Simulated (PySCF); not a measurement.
Geometry (Å), X unknown:
```json
{"atom": "X1", "x": "0.00", "y": "0.00", "z": "-0.32"}
{"atom": "C2", "x": "0.00", "y": "-0.01", "z": "1.77"}
{"atom": "N3", "x": "0.00", "y": "-0.01", "z": "2.95"}
{"atom": "H4", "x": "0.01", "y": "-0.02", "z": "3.95"}
{"atom": "C5", "x": "0.00", "y": "0.00", "z": "-2.36"}
{"atom": "O6", "x": "0.00", "y": "0.01", "z": "-3.50"}
{"atom": "C7", "x": "2.05", "y": "-0.02", "z": "-0.31"}
{"atom": "O8", "x": "3.19", "y": "-0.02", "z": "-0.30"}
{"atom": "C9", "x": "-2.05", "y": "0.01", "z": "-0.31"}
{"atom": "O10", "x": "-3.19", "y": "0.02", "z": "-0.29"}
{"atom": "C11", "x": "0.01", "y": "2.05", "z": "-0.31"}
{"atom": "O12", "x": "0.02", "y": "3.19", "z": "-0.30"}
{"atom": "C13", "x": "-0.02", "y": "-2.05", "z": "-0.32"}
{"atom": "O14", "x": "-0.02", "y": "-3.19", "z": "-0.32"}
```

Total charge 0, multiplicity 1, PBE0-D3(BJ)/def2-SVP geometry.

GIAO shieldings of the other atoms, PBE0, x2c-TZVPall-2c with free s on X and pcSseg-1 elsewhere, two-component X2C with screened spin–orbit coupling, gas phase (PySCF).

```json
{"atoms": "O6", "spin-free (ppm)": "-89.5", "with spin–orbit (ppm)": "-88.6"}
{"atoms": "O8/O10/O12/O14", "spin-free (ppm)": "-88.8", "with spin–orbit (ppm)": "-88.0"}
{"atoms": "N3", "spin-free (ppm)": "88.8", "with spin–orbit (ppm)": "88.6"}
{"atoms": "C2", "spin-free (ppm)": "5.1", "with spin–orbit (ppm)": "10.4"}
{"atoms": "C5", "spin-free (ppm)": "-33.9", "with spin–orbit (ppm)": "-28.9"}
{"atoms": "C7/C9/C11/C13", "spin-free (ppm)": "-33.6", "with spin–orbit (ppm)": "-28.8"}
{"atoms": "H4", "spin-free (ppm)": "26.93", "with spin–orbit (ppm)": "26.94"}
```

The difference holds spin–orbit coupling.

Question: What is X, and roughly what is its own shielding with spin–orbit coupling?

Answer: X is molybdenum (Mo); σ = 1793 ppm at X1. The compound is SMILES [NH+]#[C-]->[Mo](<-[C-]#[O+])(<-[C-]#[O+])(<-[C-]#[O+])(<-[C-]#[O+])<-[C-]#[O+], C₆HMoNO₅.

Timing: of two timed runs behind this (inputs of 14 atoms), the shorter took 4 min of wall time and the longer 15 min, on one thread of Arm Neoverse V2. The hosts were shared with other jobs.
